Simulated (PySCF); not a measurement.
Two species compared at the same levels of theory.

First species: C9H11P.
Geometry (GFN2-xTB, Å), atoms numbered from 1 in this order:
```xyz
21
C9H11P angstrom
C      4.3979    0.1319    0.0900
C      2.9091    0.0922    0.0871
P      1.9699    1.2996   -0.5969
C      0.2903    0.6610   -0.2552
C     -0.0810    0.1646    0.9907
C     -1.3666   -0.2893    1.2064
C     -2.3184   -0.2535    0.1924
C     -3.7146   -0.7329    0.4482
C     -1.9501    0.2608   -1.0439
C     -0.6662    0.7223   -1.2637
H      4.8058   -0.7269   -0.4464
H      4.7671    1.0430   -0.3758
H      4.7756    0.0828    1.1130
H      2.4596   -0.7816    0.5441
H      0.6402    0.1442    1.7960
H     -1.6419   -0.6754    2.1782
H     -4.2477   -0.0158    1.0733
H     -4.2642   -0.8498   -0.4825
H     -3.7030   -1.6866    0.9725
H     -2.6768    0.3013   -1.8434
H     -0.3938    1.1252   -2.2296
```

Second species: C5H9FO2Si.
SMILES: `F[C@H]1C=C(O[SiH3])COC1`

Levels: PBE0/pcSseg-1 for HOMO energy, LUMO energy and HOMO–LUMO gap. Geometries: GFN2-xTB. Each species is one conformer at its optimised geometry, gas phase, non-relativistic unless stated; the electronic structure was computed with PySCF and density fitting.

Dipoles, sizes and rotational constants follow the conformer. The torsions of the flexible species, by atom-mapped SMILES:
- `[CH3:1]/[CH:2]=[P:3]/[c:4]1[cH:5][cH:6][c:7]([CH3:8])[cH:9][cH:10]1`: C2–P3–C4–C5 46°

The conformers of `F[C@H]1C=C(O[SiH3])COC1` aren't listed.

Values for the first species:

```
HOMO energy   : -6.51 eV
LUMO energy   : -1.43 eV
HOMO–LUMO gap : 5.08 eV
```

(1) Estimate the same properties for the second species, and the change in each.

## Answers

(1) 
```csv
property,first,second,second less first
HOMO energy,-6.51 eV,-6.88 eV,-0.37 eV
LUMO energy,-1.43 eV,-0.03 eV,+1.40 eV
HOMO–LUMO gap,5.08 eV,6.85 eV,+1.77 eV
```

Of two timed runs behind this (PBE0/pcSseg-1 NMR shielding; inputs of 18 to 21 atoms), the shorter took 40 s of wall time and the longer 48 s, on one thread of Arm Neoverse V2 or Intel Xeon 6975P-C. The hosts were shared with other jobs.
